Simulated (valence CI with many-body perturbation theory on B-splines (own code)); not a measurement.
## E1 transitions of Sg⁷⁴⁺

Level of theory: relativistic CI+MBPT: four valence electrons over a frozen Dirac-Fock core [Ar] 3d10, radial functions for each j: 11 s, 11 p, 9 d, 7 f, 5 g, 2 h, 1 i, with the one-electron correlation potential Σ1 (screened to all orders), the two-electron term Σ2, the three-electron term Σ3, Breit, model QED; selected single and double excitations, second order for the rest (own B-spline code, finite nucleus).

No measured spectrum was set against this ion. As an estimate, large intervals hold to a few tenths of a per cent, small ones and those within an open d or f shell to about a per cent.

Lines 201 to 250 of 268 in falling wavelength, among levels below 2057.7 eV, chosen from the strongest by gf and those to the six lowest levels. Wavelengths and rates use the calculated energies. Electric multipoles are in the length gauge, E1 and E2 with the static RPA response of the core. Weak lines are less certain than strong ones. Lines between different terms over intervals too small for the method are left out, as are lines whose strength nearly cancels. The highest levels of a list are the least certain.

Levels are named by their leading jj configuration (3d3/2^4 stands for four electrons in 3d with j = 3/2), which in mixed levels can hold well under half, so a name can repeat and another be missing. Letters in brackets count levels of one name in rising energy.

| λ vac (Å) | Upper | Lower | A (s⁻¹) | log gf | Branch % |
| --- | --- | --- | --- | --- | --- |
| 12.72 | (4s^2 4p3/2 4d3/2) J=2 | (4s^2 4p1/2 4p3/2) J=2 | 1.75e+13 | 0.33 | 60.2 |
| 12.69 | (4s^2 4p3/2 4d3/2) J=3 | (4s^2 4p1/2 4p3/2) J=2 | 1.87e+13 | 0.50 | 99.9 |
| 12.69 | (4s 4p1/2 4p3/2 4d3/2) J=3 [b] | (4s 4p1/2^2 4p3/2) J=2 | 1.22e+13 | 0.31 | 60.9 |
| 12.67 | (4s^2 4p3/2 4d3/2) J=1 | (4s^2 4p1/2 4p3/2) J=2 | 2.98e+12 | -0.67 | 12.2 |
| 12.67 | (4s 4p1/2 4p3/2 4d3/2) J=1 [b] | (4s 4p1/2^2 4p3/2) J=2 | 1.16e+13 | -0.08 | 55.6 |
| 12.65 | (4s^2 4d3/2^2) J=0 | (4s^2 4p1/2 4d3/2) J=1 | 4.90e+13 | 0.07 | 99.8 |
| 12.64 | (4s 4p1/2 4p3/2 4d3/2) J=2 [c] | (4s 4p1/2^2 4p3/2) J=2 | 2.43e+13 | 0.46 | 92.5 |
| 12.64 | (4s 4p1/2 4p3/2 4d3/2) J=1 [d] | (4s 4p1/2^2 4p3/2) J=1 | 3.08e+13 | 0.35 | 76.0 |
| 12.63 | (4s^2 4p3/2 4d3/2) J=2 | (4s^2 4p1/2 4p3/2) J=1 | 1.16e+13 | 0.14 | 39.7 |
| 12.62 | (4s 4p1/2 4p3/2 4d3/2) J=1 [c] | (4s 4p1/2^2 4p3/2) J=2 | 1.03e+13 | -0.13 | 50.0 |
| 12.62 | (4s 4p1/2 4p3/2 4d3/2) J=3 [c] | (4s 4p1/2^2 4p3/2) J=2 | 9.81e+12 | 0.21 | 47.9 |
| 12.61 | (4s 4p1/2 4p3/2 4d3/2) J=2 [d] | (4s 4p1/2^2 4p3/2) J=1 | 1.82e+13 | 0.34 | 45.7 |
| 12.59 | (4s^2 4p3/2 4d3/2) J=0 | (4s^2 4p1/2 4p3/2) J=1 | 2.31e+13 | -0.26 | 100.0 |
| 12.59 | (4s^2 4p3/2 4d3/2) J=1 | (4s^2 4p1/2 4p3/2) J=1 | 2.14e+13 | 0.18 | 87.6 |
| 12.58 | (4s 4p1/2 4p3/2 4d3/2) J=0 [b] | (4s 4p1/2^2 4p3/2) J=1 | 2.38e+13 | -0.25 | 66.0 |
| 12.57 | (4s^2 4p1/2 4d3/2) J=1 | (4s^2 4p1/2^2) J=0 | 3.25e+13 | 0.36 | 99.9 |
| 12.43 | (4s^2 4d3/2^2) J=2 | (4s^2 4p1/2 4d3/2) J=2 | 2.13e+13 | 0.39 | 44.3 |
| 12.35 | (4s 4p1/2 4p3/2 4d3/2) J=1 [d] | (4s 4p1/2^2 4p3/2) J=2 | 1.76e+11 | -1.92 | 0.4 |
| 12.32 | (4s 4p1/2 4p3/2 4d3/2) J=2 [d] | (4s 4p1/2^2 4p3/2) J=2 | 1.24e+12 | -0.85 | 3.1 |
| 12.31 | (4s 4p1/2 4p3/2 4d5/2) J=2 [a] | (4s^2 4p1/2 4d3/2) J=2 | 8.43e+10 | -2.02 | 2.3 |
| 12.21 | (4s 4p1/2 4p3/2 4d5/2) J=3 [a] | (4s^2 4p1/2 4d3/2) J=2 | 3.32e+08 | -4.28 | 0.0 |
| 12.12 | (4s 4p1/2 4p3/2 4d5/2) J=3 [b] | (4s^2 4p1/2 4d3/2) J=2 | 1.39e+09 | -3.67 | 0.0 |
| 12.10 | (4s 4p1/2 4p3/2 4d5/2) J=1 [a] | (4s^2 4p1/2 4d3/2) J=2 | 6.44e+10 | -2.37 | 3.0 |
| 12.05 | (4s 4p1/2 4p3/2 4d5/2) J=2 [b] | (4s^2 4p1/2 4d3/2) J=2 | 4.66e+11 | -1.29 | 9.2 |
| 11.99 | (4s 4p1/2 4p3/2 4d5/2) J=3 [c] | (4s^2 4p1/2 4d3/2) J=2 | 1.92e+09 | -3.54 | 0.0 |
| 11.93 | (4s 4p1/2 4p3/2 4d5/2) J=1 [b] | (4s^2 4p1/2 4d3/2) J=2 | 3.01e+09 | -3.71 | 0.0 |
| 11.82 | (4s 4p1/2 4p3/2 4d5/2) J=1 [c] | (4s^2 4p1/2 4d3/2) J=2 | 1.20e+10 | -3.12 | 0.2 |
| 11.79 | (4s 4p1/2 4p3/2 4d5/2) J=2 [c] | (4s^2 4p1/2 4d3/2) J=2 | 5.49e+09 | -3.24 | 0.0 |
| 11.77 | (4s 4p1/2 4p3/2 4d5/2) J=3 [d] | (4s^2 4p1/2 4d3/2) J=2 | 4.89e+09 | -3.15 | 0.0 |
| 11.77 | (4s^2 4d3/2^2) J=2 | (4s 4p1/2^2 4p3/2) J=1 | 1.02e+10 | -2.98 | 0.0 |
| 11.74 | (4s 4p1/2 4p3/2 4d5/2) J=2 [d] | (4s^2 4p1/2 4d3/2) J=2 | 6.75e+08 | -4.16 | 0.0 |
| 11.67 | (4s 4p1/2 4p3/2 4d5/2) J=2 [a] | (4s 4p1/2^2 4p3/2) J=1 | 1.43e+10 | -2.84 | 0.4 |
| 11.60 | (4s^2 4d3/2^2) J=0 | (4s 4p1/2^2 4p3/2) J=1 | 3.54e+09 | -4.15 | 0.0 |
| 11.52 | (4s^2 4d3/2^2) J=2 | (4s 4p1/2^2 4p3/2) J=2 | 1.09e+09 | -3.96 | 0.0 |
| 11.47 | (4s 4p1/2 4p3/2 4d5/2) J=1 [a] | (4s 4p1/2^2 4p3/2) J=1 | 3.67e+11 | -1.66 | 17.0 |
| 11.43 | (4s 4p1/2 4p3/2 4d5/2) J=2 [b] | (4s 4p1/2^2 4p3/2) J=1 | 2.20e+11 | -1.67 | 4.3 |
| 11.42 | (4s 4p1/2 4p3/2 4d5/2) J=2 [a] | (4s 4p1/2^2 4p3/2) J=2 | 1.16e+11 | -1.95 | 3.2 |
| 11.33 | (4s 4p1/2 4p3/2 4d5/2) J=3 [a] | (4s 4p1/2^2 4p3/2) J=2 | 2.25e+11 | -1.52 | 9.0 |
| 11.32 | (4s 4p1/2 4p3/2 4d5/2) J=1 [b] | (4s 4p1/2^2 4p3/2) J=1 | 7.41e+10 | -2.37 | 1.0 |
| 11.30 | (4s^2 4p3/2 4d5/2) J=2 | (4s^2 4p1/2 4p3/2) J=2 | 3.45e+10 | -2.48 | 2.9 |
| 11.25 | (4s 4p1/2 4p3/2 4d5/2) J=3 [b] | (4s 4p1/2^2 4p3/2) J=2 | 8.94e+10 | -1.93 | 2.1 |
| 11.24 | (4s 4p1/2 4p3/2 4d5/2) J=1 [a] | (4s 4p1/2^2 4p3/2) J=2 | 8.02e+09 | -3.34 | 0.4 |
| 11.23 | (4s^2 4p3/2 4d5/2) J=2 | (4s^2 4p1/2 4p3/2) J=1 | 9.48e+09 | -3.05 | 0.8 |
| 11.22 | (4s 4p1/2 4p3/2 4d5/2) J=1 [c] | (4s 4p1/2^2 4p3/2) J=1 | 7.85e+09 | -3.35 | 0.1 |
| 11.22 | (4s 4p1/2 4p3/2 4d5/2) J=0 | (4s 4p1/2^2 4p3/2) J=1 | 1.16e+12 | -1.66 | 29.4 |
| 11.20 | (4s 4p1/2 4p3/2 4d5/2) J=2 [c] | (4s 4p1/2^2 4p3/2) J=1 | 3.04e+09 | -3.54 | 0.0 |
| 11.19 | (4s 4p1/2 4p3/2 4d5/2) J=2 [b] | (4s 4p1/2^2 4p3/2) J=2 | 1.77e+11 | -1.78 | 3.5 |
| 11.15 | (4s 4p1/2 4p3/2 4d5/2) J=2 [d] | (4s 4p1/2^2 4p3/2) J=1 | 1.31e+11 | -1.91 | 0.8 |
| 11.14 | (4s 4p1/2 4p3/2 4d5/2) J=3 [c] | (4s 4p1/2^2 4p3/2) J=2 | 2.26e+11 | -1.53 | 1.4 |
| 11.12 | (4s^2 4p3/2 4d5/2) J=3 | (4s^2 4p1/2 4p3/2) J=2 | 1.00e+10 | -2.89 | 0.3 |

**Question.** How does gf follow from A for the line at 11.23 Å?

**Answer.** gf = 1.4992 × (2J+1)_upper × A / σ², with σ = 8901361 cm⁻¹ and 2J+1 = 5: gf = 0.000897.

Timing: the run behind this needed 3 min of wall time on one thread of Arm Neoverse V2. The host was shared, so the time is rough.
